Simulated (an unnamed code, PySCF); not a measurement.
C₂H₁₀Ga₂O₂, singlet, geometry from GFN2-xTB (such geometries of metal compounds can be far from the true shape). Base run: PySCF with CASSCF(4,5)/STO-3G.

Input for PySCF:
```python
from pyscf import gto, scf, mcscf
import numpy

mol = gto.M(
    atom='''
Ga    1.46863103   -0.22050833   -0.02915161
Ga   -1.47521435    0.24762211   -0.20045179
O     0.18679890    1.25815343    0.01597266
C     0.39562160    2.65131065    0.24110146
H     1.28643318    2.79084445    0.86099687
H     0.53579475    3.17207691   -0.71027023
H    -0.47383367    3.07173943    0.75544532
H     2.13468002   -0.40761761    1.35235989
H     2.22618354   -0.25695071   -1.37333883
O    -0.20113874   -1.23695377   -0.13607512
C    -0.42807584   -2.64435011   -0.08262054
H    -1.40030197   -2.83923091    0.38003603
H    -0.41924890   -3.06821007   -1.09069432
H     0.35839099   -3.11828778    0.51240136
H    -2.31867001    0.30000924    1.09302453
H    -2.04988469    0.42359946   -1.62203708
''',
    basis='sto-3g',
    verbose=4,
)

mf = scf.RHF(mol)
mf.kernel()
mc = mcscf.CASSCF(mf, 5, 4)
mc.fix_spin_(ss=0.0)
mc.kernel()
occ = numpy.linalg.eigvalsh(mc.fcisolver.make_rdm1(mc.ci, mc.ncas, mc.nelecas))[::-1]
ss = mc.fcisolver.spin_square(mc.ci, mc.ncas, mc.nelecas)[0]
print('natural occupations', occ.round(4), ' <S^2>', round(ss, 4))
```

Programs used: unnamed code, PySCF; a row that names a program was run with it.

Each row names what was changed in the base input (with any setting that the change needs).

```tsv
change	ΔE vs base (kcal/mol)	natural occupations	<S^2> of the state	outcome
base	0.000	1.98 1.97 0.02 0.02 0.00	0.00	converged
active space = 2 electrons, 3 orbitals	-	-	-	not converged
start = MP2 natural orbitals	0.000	1.98 1.97 0.02 0.02 0.00	0.00	converged
active space = 8 electrons, 8 orbitals	-	-	-	not converged
active space = 10 electrons, 8 orbitals	-	-	-	not converged
orbitals = fixed (CASCI)	[?]	[?]	0.00	converged
code = unnamed	0.018	-	-	converged
correction = SC-NEVPT2	[?]	1.98 1.97 0.02 0.02 0.00	0.00	converged
conv_tol = 1e-5	0.000	1.98 1.97 0.02 0.02 0.00	0.00	converged
fix_spin_ = off	0.003	1.98 1.97 0.02 0.02 0.00	0.00	converged
state_average = 2 states	17.25	-	-	converged
```

Task: Some entries are withheld; supply them.

Result: 
- orbitals = fixed (CASCI), ΔE vs base (kcal/mol): 24.33
- orbitals = fixed (CASCI), natural occupations: 2.00 2.00 0.00 0.00 0.00
- correction = SC-NEVPT2, ΔE vs base (kcal/mol): -158.2

Active orbitals are taken around the Fermi level unless the row says otherwise; CASSCF can end in different local minima, and two programs can end on different orbitals. State-averaged rows give the lowest state.
